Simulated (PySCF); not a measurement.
**[Ti(CN)5]3-: what the settings change**

[Ti(CN)5]3- holds Ti(II), d2, at total charge -3. The structure is a PBE0-D3(BJ)/def2-SVP, IEF-PCM water geometry optimised for multiplicity 3; coordination trigonal bipyramidal, point group Cs, metal–donor distances 2.22 Å.

```
11

Ti    0.000    0.000    0.000
C     0.000    0.000    2.220
N     0.003   -0.005    3.395
C     0.000    0.000   -2.229
N    -0.003    0.006   -3.402
C     2.222   -0.018    0.128
N     3.394   -0.036    0.153
C    -1.111    1.925    0.128
N    -1.697    2.939    0.162
C    -1.096   -1.933    0.128
N    -1.666   -2.957    0.153
```

Method (PySCF 2.14, density fitting): CASSCF(2,5) with orbitals averaged over all microstates of the shell, strongly contracted NEVPT2 on the averaged canonical orbitals; basis x2c-TZVPall on the metal, x2c-SVPall elsewhere; spin-free X2C; IEF-PCM water; spin-orbit coupling by state interaction with the mean-field operator over all roots.

Base run: NEVPT2 ground state 3A'', next 3A' at 2910, then 3A'' at 3043 cm⁻¹, B(CASSCF) 630, ζ 96 cm⁻¹, D 1.84 cm⁻¹, g 1.932 1.933 1.983, μeff(300 K) 2.86 μB.

Q: What happens with the basis x2c-TZVPall on all atoms?

A: NEVPT2 ground state 3A'', next 3A' at 3042, then 3A'' at 3193 cm⁻¹, B(CASSCF) 633, ζ 97 cm⁻¹, D 1.85 cm⁻¹, g 1.933 1.934 1.984, μeff(300 K) 2.86 μB. It took 66 s against 18 s on a shared host of the same kind.

Q: What happens with orbitals averaged over the highest spin alone?

A: NEVPT2 ground state 3A'', next 3A' at 2900, then 3A'' at 3034 cm⁻¹, B(CASSCF) 650, ζ 98 cm⁻¹, D 1.92 cm⁻¹, g 1.929 1.931 1.982, μeff(300 K) 2.86 μB.

An active orbital has only 0.74 squared overlap with the free ion's shell, so the metal shell alone is a small active space here.

Hardware for the timed runs behind this: one thread of Arm Neoverse V1. The machines were shared with other jobs.
